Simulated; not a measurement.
Results of a calculation; reference values are marked as such.
All-electron atom: Pu XII in [Hg] 6p3 (not the ground configuration). Code: a radial shooting solver on a logarithmic mesh with Libxc functionals. Model: scalar-relativistic Kohn-Sham, PBEsol, spin-polarised, spherical densities, finite nucleus; open shells are filled with parallel spins first (spin-orbit coupling, left out, can overturn this in heavy ions); Fermi nuclear charge, rms radius 5.8948 fm.

Unscreened Slater integrals over Kohn-Sham orbitals (eV). They are taken over the spin-up orbitals.

integral    value
F0(6p,6p)  17.143
F2(6p,6p)  9.4763
F0(6p,6s)  18.123
G1(6p,6s)  11.675
F0(6p,5d)  20.336
F2(6p,5d)  7.6669
G1(6p,5d)  2.2914
G3(6p,5d)  2.2806
F0(6p,5p)  20.824
F2(6p,5p)  6.8978
G0(6p,5p)  1.2741
G2(6p,5p)  1.7781
F0(6s,6s)  19.420
F0(6s,5d)  22.446
G2(6s,5d)  3.9910
F0(6s,5p)  23.071
G1(6s,5p)  2.2728
F0(5d,5d)  30.010
F2(5d,5d)  15.972
F4(5d,5d)  10.938
F0(5d,5p)  31.900
F2(5d,5p)  16.782
G1(5d,5p)  20.997
G3(5d,5p)  13.292
F0(5p,5p)  34.322
F2(5p,5p)  18.533

Derived for the open shells (J is the average intra-shell exchange parameter used in DFT+U). 6p: J = F2/5 = 1.895 eV.

Timing: the calculation behind this needed 0.32 s (wall time) on one thread (processor not recorded).
